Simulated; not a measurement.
In(PH3)Et3 (C₆H₁₈InP). The state is a triplet with charge 0. Geometry r2SCAN-D4/def2-SVP, that of the neutral singlet; atoms count from 1.

```xyz
26

In   -0.1247    0.5253    0.4884
P     0.3257   -1.5674   -1.4702
H     1.0940   -2.7127   -1.1199
H     0.9947   -1.3038   -2.6981
H    -0.7646   -2.2825   -2.0400
C    -0.1285    2.1317   -1.0196
C    -1.1984    1.9682   -2.0973
H     0.8794    2.1815   -1.4691
H    -0.2657    3.0899   -0.4868
H    -1.1792    2.7819   -2.8473
H    -1.0819    1.0230   -2.6593
H    -2.2152    1.9520   -1.6683
C     1.7381    0.0596    1.5708
C     2.9980    0.2224    0.7228
H     1.6583   -0.9691    1.9658
H     1.7863    0.7168    2.4577
H     3.9237   -0.0237    1.2773
H     2.9865   -0.4300   -0.1704
H     3.1120    1.2553    0.3510
C    -2.0226   -0.3610    1.1730
C    -1.8671   -1.7651    1.7541
H    -2.7305   -0.3605    0.3248
H    -2.4591    0.3192    1.9263
H    -2.8283   -2.2003    2.0879
H    -1.4407   -2.4750    1.0208
H    -1.1902   -1.7758    2.6257
```

In the def2 sets In takes a core potential; there is no spin–orbit coupling. At PBE0-D4/def2-TZVP a singlet of charge 0 lies 4.72 eV below the triplet at the same geometry.

Estimate the Mulliken populations from the PBE0/def2-TZVP orbitals of the program.


```
atom  charge (e)  spin (α − β)
 In1       -0.02          1.10
  P2       -0.26          0.02
  H3        0.13         -0.01
  H4        0.11          0.02
  H5        0.12          0.00
  C6       -0.13          0.45
  C7       -0.39          0.00
  H8        0.11          0.05
  H9        0.16          0.02
 H10        0.16          0.05
 H11        0.12          0.01
 H12        0.14          0.02
 C13       -0.37          0.03
 C14       -0.38          0.00
 H15        0.11          0.03
 H16        0.14          0.01
 H17        0.12          0.00
 H18        0.10          0.00
 H19        0.12          0.01
 C20       -0.34          0.13
 C21       -0.39          0.01
 H22        0.10          0.02
 H23        0.15          0.01
 H24        0.14          0.03
 H25        0.11         -0.01
 H26        0.14          0.00
```
Mulliken values depend strongly on the basis.

Where does the spin sit?

Summed by element: In 1.10, P 0.02, H 0.26, C 0.62, of 2 unpaired in all. Largest on single atoms: In1 1.10, C6 0.45, C20 0.13.

And the Mayer bond orders between heavy atoms (over 0.3)?

In1–C13 0.66 (2.20 Å); In1–C20 0.59 (2.20 Å); C6–C7 1.03 (1.53 Å); C13–C14 1.00 (1.53 Å); C20–C21 0.99 (1.53 Å).
